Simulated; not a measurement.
All-electron atom: the actinium ion Ac3+ in [Rn]. Method: Dirac Kohn-Sham, BLYP, spin-unpolarised, spherical densities, point nucleus; computed with a radial shooting solver on a logarithmic mesh with Libxc functionals.

Radial electron density D(r) = 4 pi r^2 rho(r):

| r (bohr) | D(r) (e/bohr) |
|---|---|
| 0.0005625 | 8.800 |
| 0.0006548 | 10.90 |
| 0.0007623 | 13.47 |
| 0.0008874 | 16.60 |
| 0.001041 | 20.59 |
| 0.001212 | 25.15 |
| 0.001411 | 30.57 |
| 0.001643 | 36.95 |
| 0.001913 | 44.35 |
| 0.002227 | 52.81 |
| 0.002613 | 62.84 |
| 0.003042 | 73.32 |
| 0.003542 | 84.48 |
| 0.004123 | 95.97 |
| 0.0048 | 107.2 |
| 0.005588 | 117.6 |
| 0.006557 | 126.7 |
| 0.007634 | 132.7 |
| 0.008887 | 135.6 |
| 0.01035 | 135.1 |
| 0.01204 | 131.6 |
| 0.01402 | 126.3 |
| 0.01632 | 121.4 |
| 0.01915 | 119.3 |
| 0.0223 | 122.5 |
| 0.02596 | 131.9 |
| 0.03022 | 145.8 |
| 0.03518 | 160.2 |
| 0.04096 | 169.6 |
| 0.04806 | 169.3 |
| 0.05596 | 159.1 |
| 0.06514 | 145.3 |
| 0.07583 | 137.3 |
| 0.08828 | 141.3 |
| 0.1028 | 154.5 |
| 0.1206 | 164.4 |
| 0.1404 | 156.9 |
| 0.1635 | 132.9 |
| 0.1903 | 107.8 |
| 0.2215 | 98.68 |
| 0.2579 | 106.9 |
| 0.3026 | 116.2 |
| 0.3523 | 108.4 |
| 0.4102 | 84.46 |
| 0.4775 | 58.64 |
| 0.5559 | 42.75 |
| 0.6471 | 36.66 |
| 0.7534 | 33.06 |
| 0.8841 | 26.75 |
| 1.029 | 19.39 |
| 1.198 | 13.57 |
| 1.395 | 10.12 |
| 1.624 | 7.974 |
| 1.89 | 5.975 |
| 2.218 | 3.780 |
| 2.583 | 2.008 |
| 3.007 | 0.8563 |
| 3.5 | 0.2858 |
| 4.075 | 0.07191 |
| 4.744 | 0.01288 |
| 5.567 | 0.001387 |
| 6.48 | 0.0001063 |

D(r) has 4 maxima, at r = 0.00932, 0.0440, 0.123, 0.308 bohr, and minima at 0.0190, 0.0783, 0.220 bohr, inside which lie 2.07, 10.98, 30.13 electrons.

Run time: the calculation behind this took 0.24 s of wall time on one thread (processor not recorded).
